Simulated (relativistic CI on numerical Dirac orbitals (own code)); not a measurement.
Calculated at this level of theory: Dirac-Coulomb-Breit CI, KLI orbitals optimised for each configuration, model QED, unscaled Slater integrals (own radial code, finite nucleus).

The strongest absorption lines from the ground level of an ion, among the configurations computed and to levels below about 23200 eV (vacuum wavelength in Å, gf): 0.5925 (0.23), 0.7510 (0.19), 0.7512 (0.23), 0.7610 (1), 0.7912 (0.11), 0.7944 (0.39), 3.7085 (0.46), 3.7096 (0.24).

(1) Which ion is it?
A. Rn⁷⁹⁺
B. Rn⁸¹⁺
C. Fm⁹⁵⁺
D. Au⁷⁴⁺

Results:

(1) B. Rn⁸¹⁺ has 5 electrons and the ground level 2s2.2p 2P°_1/2; the strongest line goes to 2s2.3d 2D_3/2. The pattern of lines fixes the number of electrons, and along that sequence the line energies rise steadily with the charge (about as its square where n changes within one kind of shell, about linearly where n is kept but much faster in heavy ions where fine structure, which grows about as Z⁴, sets the gap, and irregularly where shells cross), which fixes Z. Configurations outside the model, such as inner-shell arrays, can give stronger lines. At this charge energies of transitions that change n are usually good to better than 1 %, and those within a shell (Δn = 0) to a few per cent.

LS names give the leading component of a level, which can be under half, so a name can repeat, a term be missing and a line seem to break the LS rules.

Cost: the run behind this took 0.34 s on one thread (processor not recorded).
